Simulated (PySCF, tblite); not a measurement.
Isomers of C7H10FNSi. Level: GFN2-xTB in tblite, geometry and Hessian alike; calculated harmonic values, unscaled, isolated species. Errors from tens to a few hundred cm⁻¹ against measured bands are possible. Modes of hydrogen on silicon can be 10 to 20 % off. One conformer each.

Electronic energies: PBE0/pcSseg-1 single points on the GFN2-xTB geometries (PySCF, gas phase).

```tsv
SMILES	electronic energy, lowest = 0 (kJ/mol)
N#C[C@@H]1CC[SiH2]C/C1=C/F	0.0
CC(C)[C@]1(F)[SiH2]C=C1C#N	94.4
C/N=C\C#C[C@@]1([SiH3])C[C@H]1F	280.2
```

Task: How do GFN2-xTB zero-point energies change the relative energies?

Result: 
```tsv
SMILES	ZPE (kJ/mol)	of it from modes above 1550 cm⁻¹	electronic (kJ/mol)	with ZPE, lowest = 0 (kJ/mol)	lowest mode (cm⁻¹)	rings
N#C[C@@H]1CC[SiH2]C/C1=C/F	393.9	194.7	0.0	0.0	60	1
CC(C)[C@]1(F)[SiH2]C=C1C#N	388.8	196.1	94.4	89.3	66	1
C/N=C\C#C[C@@]1([SiH3])C[C@H]1F	376.0	191.1	280.2	262.3	13	1
```

The zero-point energies span 17.9 kJ/mol, from `C/N=C\C#C[C@@]1([SiH3])C[C@H]1F` to `N#C[C@@H]1CC[SiH2]C/C1=C/F`. The order is unchanged.

Task: And how do the electronic energies of GFN2-xTB itself compare?

Result: `N#C[C@@H]1CC[SiH2]C/C1=C/F` 0.0; `CC(C)[C@]1(F)[SiH2]C=C1C#N` 87.7; `C/N=C\C#C[C@@]1([SiH3])C[C@H]1F` 141.3 kJ/mol, lowest = 0. Against the energies above, taken from the same isomer `N#C[C@@H]1CC[SiH2]C/C1=C/F`, the largest difference is 138.9 kJ/mol.

Wall-clock times with 20 atoms in the input: PBE0/pcSseg-1 NMR shielding in PySCF (3 runs), 52 s to 2.1 min each. They ran on one thread of Arm Neoverse N1 or Arm Neoverse V2. Each time covers all that its run computed. The hosts were shared with other jobs, which can slow a run.
